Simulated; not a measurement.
Consider the ligand exchange at the Sn–C bond: `N#[C][SnH]([Cl])[Cl]` + `C[SeH]` → `C[Se][SnH]([Cl])[Cl]` + `C#N`.

Isolated molecules relaxed with PBE0-D4/def2-TZVP; ΔE leaves out vibrations. CBS: MP2 limit from def2 TZ/QZ plus the TZ coupled-cluster correction, frozen cores. This one scheme is used for every species. Functionals use def2-TZVPP. B3LYP here is the variant with VWN-RPA as its local correlation; programs differ in this. def2 core potentials past Kr. For Se, Sn outer-core shells are correlated without core-valence functions, which leaves a few kJ/mol of doubt a bond. Scalar relativity is left out up to krypton. One conformer a species, not always the lowest.

`N#[C][SnH]([Cl])[Cl]`:

Cartesian coordinates in Å:
```
N -0.545 0.725 -2.528
C -0.291 0.447 -1.439
Sn 0.199 -0.014 0.547
Cl 1.281 -2.038 0.491
Cl -1.793 -0.295 1.654
H 1.149 1.175 1.275
```

`C[SeH]`:

Cartesian coordinates in Å:
```
C -0.135 0.488 0.205
Se 0.612 -1.311 0.272
H 0.403 1.099 -0.516
H -0.001 0.905 1.201
H -1.196 0.453 -0.031
H 0.318 -1.634 -1.130
```

`C[Se][SnH]([Cl])[Cl]`:

Z-matrix (Å, degrees):
```
C
Se 1 1.961
H 1 1.089 2 105.5
H 1 1.087 2 110.1 3 118.5
H 1 1.087 2 110.1 3 -118.5
Sn 2 2.488 1 95.5 3 179.9
Cl 6 2.325 2 108.8 1 56.2
Cl 6 2.325 2 108.8 1 -55.8
H 6 1.697 2 116.5 1 -179.8
```

`C#N`:

Z-matrix (Å, degrees):
```
C
N 1 1.146
H 1 1.069 2 180.0
```

```tsv
level	ΔE (kJ/mol)	difference from CCSD(T)/CBS
LDA (SPW92)	-84.1	-2.3
PBE-D4	-84.5	-2.7
revPBE-D4	-83.5	-1.7
BLYP-D4	-85.2	-3.4
ωB97X-V	-73.1	8.7
revPBE	-74.0	7.8
B3LYP	-73.6	8.2
r2SCANh	-80.2	1.6
LC-ωPBE	-67.4	14.4
MP2/def2-SVP	-75.5	6.3
CCSD/def2-SVP	-70.6	11.2
CCSD(T)/def2-SVP	-71.1	10.7
HF/def2-TZVPP	-64.8	17.0
MP2/def2-TZVPP	-75.8	6.0
SCS-MP2/def2-TZVPP	-69.1	12.7
HF/CBS(def2)	-64.6	17.2
CCSD(T)/CBS	-81.8	0
```

Largest T1 diagnostic among the species: 0.014.

Leaving LDA and LC-ωPBE aside and taking each functional with its dispersion term where it has one, the values, not all of them listed here, spread over 13.0 kJ/mol, from BLYP-D4 to B97M-V. LDA lies −5.9 kJ/mol from PBE without D4. At CCSD(T), def2-SVP lies +10.7 kJ/mol from the extrapolated value and def2-TZVPP +13.7 kJ/mol. In def2-TZVPP, CCSD(T) changes the Hartree–Fock value by −3.3 kJ/mol (the triples alone add −1.3 kJ/mol) and MP2 changes it by −11.0 kJ/mol.

CCSD(T)/CBS has its own doubt, a few kJ/mol and more with outer-core shells, so smaller differences from it don't rank the levels.

Wall-clock times of runs on species here (3 to 9 atoms): BLYP-D4/def2-TZVPP single point (4 runs), 0.3 to 4.9 s each on 2 to 4 threads; PBE-D4/def2-TZVPP single point (4 runs), 0.35 to 5.5 s each on 2 to 4 threads; CCSD(T)/def2-SVP single point (4 runs), 0.25 to 4.9 s each on 2 to 4 threads, plus one NVIDIA H100 GPU for one of the runs; wB97X-V/def2-TZVPP single point (4 runs), 0.85 to 18 s each on 2 to 4 threads; PBE0-D4/def2-TZVP relaxation (4 runs), 1.3 to 23 s each on 2 to 4 threads, plus one NVIDIA H100 GPU for one of the runs; PBE0-D4/def2-TZVP vibrational analysis (4 runs), 3.6 s to 2.3 min each on 2 to 4 threads, plus one NVIDIA H100 GPU for one of the runs. They ran on AMD EPYC 7R13 or Arm Neoverse V1 (where recorded). Some hosts and some GPUs were shared, and the program was a development build.
